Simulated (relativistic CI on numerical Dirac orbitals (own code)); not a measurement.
Calculated levels, Bh LXX

Method of calculation: Dirac-Coulomb-Breit CI, KLI orbitals optimised for each configuration, model QED (radiative potential, 1s self-energy scaled to tabulated hydrogen-like ionisation energies), unscaled Slater integrals (own radial code, finite nucleus).

Configurations in the expansion (outside the closed core [Ar] 3d10): 4s2.4p6.4d2, 4s2.4p6.4d.4f, 4s2.4p5.4d3, 4s2.4p5.4d2.4f, 4s.4p6.4d3, 4s.4p6.4d2.4f, 4s2.4p6.4f.5s, 4s2.4p6.4d.5s, 4s2.4p6.4d.5p, 4s2.4p6.4d.5d, 4s2.4p5.4d2.5s, 4s2.4p6.4d.5f, 4s2.4p6.5s.5p, 4s2.4p6.4d.5g, 4s2.4p6.4d.6s, 4s.4p6.4d2.5s, 4s2.4p6.4d.6d, 4s2.4p6.4d.6g, 4s2.4p6.4f2, 4s2.4p5.4f3, 4s.4p6.4f3, 4p6.4d4, 4p5.4d5, 4p5.4d4.4f, 4s2.4p6.4f.5p, 4s2.4p5.4f2.5p, 4s.4p6.4f2.5p, 4s2.4p6.5s2, 4s2.4p5.4f.5s2, 4s.4p6.4f.5s2, 4s2.4p6.5p2, 4s2.4p5.4f.5p2, 4s.4p6.4f.5p2, 4p6.4d3.5s, 4p5.4d4.5s, 4p5.4d3.4f.5s, 4s.4p6.4d.5s2, 4s.4p5.4d.4f.5s2, 4p6.4d.4f.5s2. Double excitations out of closed p, d and f shells are left out; levels of such configurations are missing from the list, as are those of other unlisted configurations, and high levels can miss mixing partners. These lack a partner that the ground configuration has and come out too high: 4s2.4p5.4d2.5s, 4s.4p6.4d2.5s.

The lowest level is 4s2.4p6.4d2 3F_2, with 69 % of that term; Hund's rules for 4s2.4p6.4d2 give 3F with J = 2, in agreement.

```
No.  Configuration  Term  J   E (eV)    %    Next component (%)         jj configuration (%)
  1    4s2.4p6.4d2    3F  2    0.000   69                 26 1D                4d3/2^2 (100)
  2    4s2.4p6.4d2    3P  0   15.891   64                 36 1S                 4d3/2^2 (99)
  3    4s2.4p6.4d2    3F  3  126.475  100                                  4d3/2 4d5/2 (100)
  4    4s2.4p6.4d2    3P  2  133.191   50                 26 1D            4d3/2 4d5/2 (100)
  5    4s2.4p6.4d2    1G  4  136.018   76                 23 3F             4d3/2 4d5/2 (99)
  6    4s2.4p6.4d2    3P  1  136.024  100                                  4d3/2 4d5/2 (100)
  7    4s2.4p6.4d2    3F  4  258.315   76                 23 1G                 4d5/2^2 (99)
  8    4s2.4p6.4d2    1D  2  264.074   48                 45 3P                4d5/2^2 (100)
  9    4s2.4p6.4d2    1S  0  280.144   64                 36 3P                 4d5/2^2 (99)
 10    4s2.4p5.4d3   3D°  2  290.180   28                16 5F°         4p3/2^3 4d3/2^3 (99)
 11    4s2.4p5.4d3   3P°  1  295.553   24                23 5D°         4p3/2^3 4d3/2^3 (98)
 12    4s2.4p5.4d3   3P°  0  296.320   51                41 5D°         4p3/2^3 4d3/2^3 (99)
 13    4s2.4p5.4d3   3F°  3  298.305   26                18 3G°         4p3/2^3 4d3/2^3 (99)
 14    4s2.4p5.4d3   5F°  3  408.738   37                23 3D°   4p3/2^3 4d3/2^2 4d5/2 (99)
 15    4s2.4p5.4d3   5S°  2  413.325   24                23 3P°   4p3/2^3 4d3/2^2 4d5/2 (99)
 16    4s2.4p5.4d3   5G°  4  413.616   31                23 3F°   4p3/2^3 4d3/2^2 4d5/2 (99)
 17    4s2.4p5.4d3   5D°  2  417.959   38                30 3F°   4p3/2^3 4d3/2^2 4d5/2 (98)
 18    4s2.4p5.4d3   5D°  1  418.199   40                33 3D°   4p3/2^3 4d3/2^2 4d5/2 (99)
 19    4s2.4p5.4d3   3G°  5  419.899   34                33 3H°   4p3/2^3 4d3/2^2 4d5/2 (99)
 20    4s2.4p5.4d3   5D°  0  420.163   41                38 3P°   4p3/2^3 4d3/2^2 4d5/2 (99)
 21    4s2.4p5.4d3   3H°  6  420.403   42                27 3I°  4p3/2^3 4d3/2^2 4d5/2 (100)
 22    4s2.4p5.4d3   3F°  4  420.523   28                22 3H°   4p3/2^3 4d3/2^2 4d5/2 (98)
 23    4s2.4p5.4d3   3G°  3  420.648   43                19 3F°   4p3/2^3 4d3/2^2 4d5/2 (99)
 24    4s2.4p5.4d3   3G°  4  426.218   34                24 3F°   4p3/2^3 4d3/2^2 4d5/2 (99)
 25    4s2.4p5.4d3   3D°  2  427.336   33                24 5D°   4p3/2^3 4d3/2^2 4d5/2 (99)
 26    4s2.4p5.4d3   3S°  1  427.511   32                26 3P°   4p3/2^3 4d3/2^2 4d5/2 (99)
 27    4s2.4p5.4d3   3G°  3  429.158   27                23 3F°   4p3/2^3 4d3/2^2 4d5/2 (98)
 28    4s2.4p5.4d3   1H°  5  433.162   32                31 3G°   4p3/2^3 4d3/2^2 4d5/2 (99)
 29    4s2.4p5.4d3   3G°  3  436.278   40  24 4s2.4p6.4d.4f 3G°   4p3/2^3 4d3/2^2 4d5/2 (65)
 30    4s2.4p5.4d3   3F°  4  439.833   44                19 3G°   4p3/2^3 4d3/2^2 4d5/2 (99)
 31    4s2.4p5.4d3   3F°  2  441.504   26                18 3D°   4p3/2^3 4d3/2^2 4d5/2 (81)
 32    4s2.4p5.4d3   3P°  2  444.261   22                21 1D°   4p3/2^3 4d3/2^2 4d5/2 (77)
 33    4s2.4p5.4d3   3D°  3  450.869   46                17 1F°   4p3/2^3 4d3/2^2 4d5/2 (98)
 34    4s2.4p5.4d3   3D°  1  456.660   25                20 1P°   4p3/2^3 4d3/2^2 4d5/2 (61)
 35    4s2.4p5.4d3   3D°  1  458.848   42                17 5F°   4p3/2^3 4d3/2^2 4d5/2 (98)
 36  4s2.4p6.4d.4f   3H°  4  462.437   82                15 1G°             4d3/2 4f5/2 (99)
 37  4s2.4p6.4d.4f   3F°  2  487.053   35    22 4s2.4p5.4d3 3F°             4d3/2 4f5/2 (60)
 38  4s2.4p6.4d.4f   3G°  4  507.093   38                25 1G°             4d3/2 4f7/2 (90)
 39  4s2.4p6.4d.4f   3G°  3  507.165   49    15 4s2.4p5.4d3 3G°             4d3/2 4f5/2 (55)
 40  4s2.4p6.4d.4f   3F°  3  512.084   33                31 3D°             4d3/2 4f7/2 (75)
 41  4s2.4p6.4d.4f   3D°  1  514.570   28                21 1P°             4d3/2 4f5/2 (61)
 42  4s2.4p6.4d.4f   3H°  5  514.998   56                24 1H°             4d3/2 4f7/2 (89)
 43  4s2.4p6.4d.4f   3P°  2  517.168   44                28 3D°             4d3/2 4f7/2 (83)
 44    4s2.4p5.4d3   5F°  4  536.101   31                26 5D°   4p3/2^3 4d3/2 4d5/2^2 (99)
 45    4s2.4p5.4d3   5G°  5  540.795   48                20 5F°   4p3/2^3 4d3/2 4d5/2^2 (98)
```

Energies count from the lowest computed level; ° marks odd parity. Filled j subshells are mostly left out of the jj labels.

The mean weight of the leading LS term, summed over parents, in these 45 levels is 44 %, and that of the leading jj configuration (from the same eigenvectors) 93 %, so jj coupling describes them better and the LS labels are nominal.

At this charge energies of transitions that change n are usually good to better than 1 %, and those within a shell (Δn = 0) to a few per cent.

LS names give the leading component of a level, which can be under half, so a name can repeat, a term be missing and a line seem to break the LS rules.

The run behind this needed 9.4 s (wall time) on one thread of Intel Xeon 6975P-C (Granite Rapids). The host was shared with other jobs, which can slow a run.
